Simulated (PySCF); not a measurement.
An unknown gives this computed stick spectrum. Level of theory: TDDFT PBE0/def2-SVPD, vertical, gas phase, core orbitals frozen in the response in PySCF. Geometries: GFN2-xTB, one conformer each.

| state | λ (nm) | f |
| --- | --- | --- |
| S1 | 272.5 | 0.408 |
| S2 | 268.2 | 0.0018 |
| S3 | 261.6 | 0.014 |
| S4 | 248.1 | 0.0000 |
| S5 | 227.2 | 0.0000 |
| S6 | 217.2 | 0.171 |
| S7 | 205.0 | 0.0000 |
| S8 | 204.3 | 0.0076 |

Triplets computed (Tamm–Dancoff): 2.79, 3.85, 4.04 eV.

Orbital energies (eV): HOMO-3 -8.33, HOMO-2 -8.09, HOMO-1 -7.94, HOMO -6.88, LUMO -2.00, LUMO+1 -1.00, LUMO+2 0.72.

Task: Which structure fits?
A. `C#C[P@@](C)(=O)C(C)=O`
B. `C#Cc1ccpcc1`
C. `OCPc1ccoc1`

Result: B. Its S1 lies at 4.55 eV; the nearest of the others has S1 at 5.53 eV. S1 is HOMO→LUMO (94%). Löwdin shares by element: HOMO carbon 43% or more, phosphorus 22% (atoms not listed hold the other 35%); LUMO carbon 38% or more, phosphorus 31% (atoms not listed hold the other 31%). At the same level the other candidates give, for their lowest levels:
- `C#C[P@@](C)(=O)C(C)=O`: 349 nm (f 0.003); 237 nm (f 0.005); 225 nm (f 0.005); 220 nm (f 0.002); 211 nm (f 0.002); T1 2.97 eV; HOMO -7.29, LUMO -1.86 eV
- `OCPc1ccoc1`: 224 nm (f 0.059); 204 nm (f 0.051); 204 nm (f 0.007); 197 nm (f 0.180); 192 nm (f 0.026); T1 3.97 eV; HOMO -6.71, LUMO -0.32 eV

Timing: 3 timed runs behind this (TDDFT PBE0/def2-SVPD; inputs of 13 to 15 atoms) took 37 s to 2.2 min of wall time each, on one thread of Arm Neoverse V1 (where recorded). Some hosts were shared with other jobs, which can slow a run.
